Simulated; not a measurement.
Pu, configuration [Rn] 5f6 7s2. Calculated with a radial shooting solver on a logarithmic mesh with Libxc functionals: Dirac Kohn-Sham, PBE, spin-unpolarised, spherical densities, point nucleus; open shells fill j = l - 1/2 first.

Spin-orbit splittings of the eigenvalues, e(l+1/2) - e(l-1/2), with zeta = 2 splitting/(2l+1) and mean radii in bohr:

| shell | occ. | splitting (eV) | zeta (eV) | <r> j=l-1/2 | <r> j=l+1/2 |
|---|---|---|---|---|---|
| 2p | 6 | 4265 | 2843 | 0.04412 | 0.05464 |
| 3p | 6 | 988.4 | 658.9 | 0.1336 | 0.1525 |
| 3d | 10 | 197.9 | 79.17 | 0.1313 | 0.1369 |
| 4p | 6 | 260.5 | 173.7 | 0.3069 | 0.3440 |
| 4d | 10 | 47.53 | 19.01 | 0.3398 | 0.3508 |
| 4f | 14 | 12.62 | 3.605 | 0.3380 | 0.3433 |
| 5p | 6 | 63.17 | 42.11 | 0.6643 | 0.7439 |
| 5d | 10 | 9.372 | 3.749 | 0.8288 | 0.8570 |
| 5f | 6 | 0.9895 | 0.2827 | 1.432 | 1.519 |
| 6p | 6 | 9.800 | 6.533 | 1.598 | 1.861 |

Time and hardware: the run behind this took 0.31 s on one thread (processor not recorded).
